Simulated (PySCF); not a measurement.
Intended: C₅H₆, charge -1, doublet, at a GFN2-xTB geometry (a state made from the parent by changing its charge; the spin is typed, not shown lowest), PySCF with B3LYP/6-31G, IEF-PCM(water).

Here is a job for PySCF.
```python
from pyscf import gto, scf, dft, solvent

mol = gto.Mole()
mol.atom = '''
    C    -0.99080305    0.71543785   -0.18287880
    C     0.33227003    1.14379282   -0.14397570
    C     1.22942250   -0.02853662    0.09944066
    C     0.25174587   -1.15734865    0.19121327
    C    -1.03922501   -0.66831806    0.01868192
    H    -1.85148420    1.35813377   -0.34488808
    H     0.69548248    2.15690554   -0.26616597
    H     1.86030478    0.08444788    1.02666267
    H     1.99516515   -0.17393875   -0.71481668
    H     0.54352232   -2.18566458    0.36638168
    H    -1.94345253   -1.27004797    0.03793825
'''
mol.basis = '6-31g'
mol.charge = -1
mol.spin = 1
mol.verbose = 4
mol.build()

mf = dft.UKS(mol)
mf.xc = 'b3lyp'
mf = mf.PCM()
mf.with_solvent.method = 'IEFPCM-SMD'
mf.with_solvent.eps = 78.3553
mf.kernel()
```

The log (banner, timings and long lists left out):

```
level_shift factor = 0
DIIS = <class 'pyscf.scf.diis.CDIIS'>
diis_start_cycle = 1
diis_space = 8
diis_damp = 0
SCF conv_tol = 1e-09
SCF conv_tol_grad = None
SCF max_cycles = 50
direct_scf = True
direct_scf_tol = 1e-13
number electrons alpha = 19  beta = 18
XC library pyscf.dft.libxc version 7.1.2
    S. Lehtola, C. Steigemann, M. J. T. Oliveira, and M. A. L. Marques,  SoftwareX 7, 1–5 (2018)
XC functionals = b3lyp
    P. J. Stephens, F. J. Devlin, C. F. Chabalowski, and M. J. Frisch,  J. Phys. Chem. 98, 11623 (1994)
radial grids:
    Treutler-Ahlrichs [JCP 102, 346 (1995); DOI:10.1063/1.469408] (M4) radial grids

becke partition: Becke, JCP 88, 2547 (1988); DOI:10.1063/1.454033
pruning grids: <function nwchem_prune>
grids dens level: 3
symmetrized grids: False
atomic radii adjust function: <function treutler_atomic_radii_adjust>
small_rho_cutoff = 0
******** <class 'pyscf.solvent.pcm.PCM'> (In testing) ********

WARN: PCM is an experimental feature. It is still in testing.
Features and APIs may be changed in the future.

lebedev_order = 29 (302 grids per sphere)
eps = 78.3553
frozen = False
Set gradient conv threshold to 3.16228e-05
tot grids = 129440
Traceback (most recent call last):
  File "input.py", line 28, in <module>
  File "<string>", line 2, in kernel
  File "site-packages/pyscf/scf/hf.py", line 2099, in scf
  File "site-packages/pyscf/scf/hf.py", line 132, in kernel
  File "site-packages/pyscf/solvent/_attach_solvent.py", line 88, in get_veff
  File "site-packages/pyscf/solvent/ddcosmo.py", line 764, in kernel
  File "site-packages/pyscf/solvent/pcm.py", line 470, in _get_vind
  File "site-packages/pyscf/solvent/pcm.py", line 445, in build
RuntimeError: Unknown implicit solvent model: IEFPCM-SMD
```

Diagnose this run.

The model's name is misspelt. The program stops before any SCF cycle: `RuntimeError: Unknown implicit solvent model: IEFPCM-SMD`. Mend: 'IEF-PCM'.
```diff
 mf = mf.PCM()
-mf.with_solvent.method = 'IEFPCM-SMD'
+mf.with_solvent.method = 'IEF-PCM'
 mf.with_solvent.eps = 78.3553
```
The mended run converges to -194.08163 Eh.
